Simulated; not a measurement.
## Ligand exchange: Cd(CH3)2 + C2F4 → Cd(CH3)F + C3H3F3

Species: Cd(CH3)2 (dimethylcadmium), singlet; C2F4 (tetrafluoroethylene) `FC(F)=C(F)F`, singlet; Cd(CH3)F, singlet; C3H3F3 `CC(F)=C(F)F`, singlet. The partners trade CH3 for F: Cd–CH3 and C–F bonds give way to Cd–F and C–CH3.

Shapes, held fixed at every level: PBE0-D4/def2-TZVP. Programs: an electronic-structure code. Electronic energies: no zero-point or thermal term.

```json
{"level": "HF/def2-SVP", "kind": "Hartree–Fock", "ΔE (kJ/mol)": "-162.5", "less CCSD(T)/def2-TZVPP": "-18.9"}
{"level": "r2SCAN-D4/def2-TZVPP", "kind": "meta-GGA", "ΔE (kJ/mol)": "-150.3", "less CCSD(T)/def2-TZVPP": "-6.7"}
{"level": "r2SCAN0-D4/def2-TZVPP", "kind": "global hybrid", "ΔE (kJ/mol)": "-149.0", "less CCSD(T)/def2-TZVPP": "-5.4"}
{"level": "wB97M-V/def2-TZVPP", "kind": "range-separated hybrid", "ΔE (kJ/mol)": "-147.5", "less CCSD(T)/def2-TZVPP": "-3.9"}
{"level": "B2PLYP/def2-TZVPP", "kind": "double hybrid", "ΔE (kJ/mol)": "-152.2", "less CCSD(T)/def2-TZVPP": "-8.6"}
{"level": "MP2/def2-TZVPP", "kind": "perturbation theory", "ΔE (kJ/mol)": "-144.2", "less CCSD(T)/def2-TZVPP": "-0.6"}
{"level": "CCSD/def2-TZVPP", "kind": "coupled cluster or CI", "ΔE (kJ/mol)": "-146.9", "less CCSD(T)/def2-TZVPP": "-3.3"}
{"level": "CCSD(T)/def2-TZVPP", "kind": "coupled cluster or CI", "ΔE (kJ/mol)": "-143.6", "less CCSD(T)/def2-TZVPP": "0.0"}
```

The highest level, CCSD(T)/def2-TZVPP, gives ΔE = -143.6 kJ/mol; the levels span -162.5 to -143.6. The column of differences is taken from that level and isn't an error. No measured value is set beside it here. For atoms past krypton def2 sets carry core potentials with scalar relativity. Outer-core shells of Cd are correlated, in sets that cover them unevenly.

Timing: 27 timed runs behind this (inputs of 6 to 9 atoms) took 2.1 s to 3.1 min of wall time each (median 4.5 s), on 2 to 4 threads of Arm Neoverse V1 (where recorded). Among them: r2SCAN-D4/def2-TZVPP single point (4 runs), 2.3 to 4.2 s each; CCSD(T)/def2-SVP single point (4 runs), 3.2 to 6.5 s each; wB97M-V/def2-TZVPP single point (4 runs), 6 to 9.5 s each; PBE0-D4/def2-TZVP vibrational analysis (3 runs), 57 s to 1.9 min each. This isn't a like-for-like benchmark. Some hosts were shared, so the times are rough. The program was a development build.
